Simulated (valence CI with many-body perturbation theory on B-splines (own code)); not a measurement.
Ts76+: calculated level list

Computed by relativistic CI+MBPT: five valence electrons over a frozen Dirac-Fock core [Kr], a basis of 7 s, 7 p, 8 d, 6 f, 4 g, 1 h functions for each j, with the one-electron correlation potential Σ1 (screened to all orders), the two-electron term Σ2, the three-electron term Σ3, Breit, model QED; selected single and double excitations, second order for the rest (own B-spline code, finite nucleus).

No measured spectrum was set against this ion. As an estimate, large intervals hold to a few tenths of a per cent, small ones and those within an open d or f shell to about a per cent. The list stops below the first excitations out of the core. Only levels of the ground parity were solved; by the run's estimate the other parity begins above the list, which can be wrong where configurations are misplaced. The start configuration was taken from a lighter ion of the sequence.

Levels 1 to 10 of 10, with energies above the lowest level, (4d3/2^4 4d5/2) J=5/2. "Leading %" is the weight of the configuration and term that name the level; weights of strongly mixed levels are sums over their largest components and can fall short. In the jj column 3d3/2^4 stands for four electrons in 3d with j = 3/2. Lifetimes count E1, E2, E3, M1 and M2 decay at the calculated energies, and are blank where another channel may lead or the interval is too uncertain; long ones can be off by a factor of two.

```json
{"No.": "1", "Configuration": "4d5", "Term": "2D", "J": "5/2", "E (cm⁻¹)": "0", "Leading %": "29", "Second component": "21 % 4d5 2F", "g": "1.204", "Lifetime": "", "Leading jj": "4d3/2^4 4d5/2 (100 %)"}
{"No.": "2", "Configuration": "4d5", "Term": "6S", "J": "5/2", "E (cm⁻¹)": "1492700", "Leading %": "27", "Second component": "26 % 4d5 4P", "g": "1.302", "Lifetime": "11.1 ns", "Leading jj": "4d3/2^3 4d5/2^2 (99 %)"}
{"No.": "3", "Configuration": "4d5", "Term": "4G", "J": "7/2", "E (cm⁻¹)": "1557300", "Leading %": "28", "Second component": "26 % 4d5 2F", "g": "1.166", "Lifetime": "26.2 ns", "Leading jj": "4d3/2^3 4d5/2^2 (100 %)"}
{"No.": "4", "Configuration": "4d5", "Term": "2H", "J": "11/2", "E (cm⁻¹)": "1568500", "Leading %": "48", "Second component": "26 % 4d5 4G", "g": "1.081", "Lifetime": "", "Leading jj": "4d3/2^3 4d5/2^2 (100 %)"}
{"No.": "5", "Configuration": "4d5", "Term": "4D", "J": "3/2", "E (cm⁻¹)": "1570300", "Leading %": "36", "Second component": "24 % 4d5 4P", "g": "1.089", "Lifetime": "13.2 ns", "Leading jj": "4d3/2^3 4d5/2^2 (100 %)"}
{"No.": "6", "Configuration": "4d5", "Term": "2G", "J": "9/2", "E (cm⁻¹)": "1602300", "Leading %": "39", "Second component": "22 % 4d5 4F", "g": "1.120", "Lifetime": "9.25 μs", "Leading jj": "4d3/2^3 4d5/2^2 (100 %)"}
{"No.": "7", "Configuration": "4d5", "Term": "2D", "J": "5/2", "E (cm⁻¹)": "1627800", "Leading %": "44", "Second component": "23 % 4d5 2F", "g": "1.112", "Lifetime": "1.02 μs", "Leading jj": "4d3/2^3 4d5/2^2 (99 %)"}
{"No.": "8", "Configuration": "4d5", "Term": "2G", "J": "7/2", "E (cm⁻¹)": "1650000", "Leading %": "40", "Second component": "39 % 4d5 2F", "g": "1.045", "Lifetime": "662 ns", "Leading jj": "4d3/2^3 4d5/2^2 (100 %)"}
{"No.": "9", "Configuration": "4d5", "Term": "2S", "J": "1/2", "E (cm⁻¹)": "1662100", "Leading %": "38", "Second component": "28 % 4d5 4P", "g": "1.653", "Lifetime": "3.14 μs", "Leading jj": "4d3/2^3 4d5/2^2 (99 %)"}
{"No.": "10", "Configuration": "4d5", "Term": "2D", "J": "3/2", "E (cm⁻¹)": "1770000", "Leading %": "69", "Second component": "14 % 4d5 4F", "g": "0.813", "Lifetime": "278 ns", "Leading jj": "4d3/2^3 4d5/2^2 (99 %)"}
```

The ionisation energy to 4d4 3P_0 of the next ion comes out as 6035.2 eV. All 10 levels together are meant to be complete up to 2202400 cm⁻¹.

Run time: the run behind this took 2.5 min of wall time on one thread of Intel Xeon Platinum 8375C (Ice Lake). The host was shared, so the time is rough.
